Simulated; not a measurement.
Program: an electronic-structure code. Geometries: PBE0-D4/def2-TZVP. ΔE: electronic, gas phase. CCSD(T)/CBS is the MP2 limit (def2-TZVPP, def2-QZVPP) plus CCSD(T) − MP2 in def2-TZVPP, frozen cores. This one scheme is used for every species. DFT in def2-TZVPP. B3LYP here is the variant with VWN-RPA as its local correlation; programs differ in this. Each species was taken in one conformer, which may not be the lowest.

Reaction (ligand exchange at the Si–C bond): `[SiH3]/C=C/[SiH3]` + `OCF` → `FCO[SiH3]` + `C=C[SiH3]`

```tsv
level	ΔE (kJ/mol)	difference from CCSD(T)/CBS
LDA (SPW92)	-69.5	12.3
B3LYP-D4	-82.1	-0.3
BHLYP-D4	-88.7	-6.9
ωB97X-V	-82.6	-0.8
BLYP	-81.2	0.6
r2SCAN	-80.4	1.4
BHLYP	-91.0	-9.2
CAM-B3LYP	-88.2	-6.4
LC-ωPBE	-78.6	3.2
RPA@PBE/def2-TZVPP	-82.8	-1.0
HF/def2-SVP	-88.4	-6.6
CCSD/def2-SVP	-78.7	3.1
SCS-MP2/def2-TZVPP	-86.6	-4.8
CCSD(T)/def2-TZVPP	-81.8	0.0
MP2/def2-QZVPP	-83.4	-1.6
SCS-MP2/def2-QZVPP	-86.8	-5.0
CCSD(T)/CBS	-81.8	0
```

(1) What do rigid-rotor, harmonic-oscillator terms from PBE0-D4/def2-TZVP frequencies (298.15 K, 1 bar) make of the CCSD(T)/CBS value? (Best estimate.)

Largest T1 diagnostic among the species: 0.012.

Answers

(1) Computed: ΔZPE = +0.4 kJ/mol, ΔH = -81.8 kJ/mol, ΔS = 8 J/(mol·K), ΔG = -84.3 kJ/mol.

At CCSD(T), def2-SVP lies +5.1 kJ/mol from the extrapolated value and def2-TZVPP −0.0 kJ/mol. From PBE to PBE0 (25 % exact exchange), in def2-TZVPP and without D4, ΔE moves by −4.4 kJ/mol.

CCSD(T)/CBS has its own doubt, a few kJ/mol and more with outer-core shells, so smaller differences from it don't rank the levels.

Wall times of runs on species here (6 to 12 atoms): CCSD(T)/def2-SVP single point (4 runs), 0.6 to 4.6 s each on 2 threads; CCSD(T)/def2-QZVPP single point, 1.9 min on one NVIDIA H100 GPU, with 2 threads. They ran on AMD EPYC 7R13 or Arm Neoverse V1 (where recorded). Some hosts and some GPUs were shared, and the program was a development build.
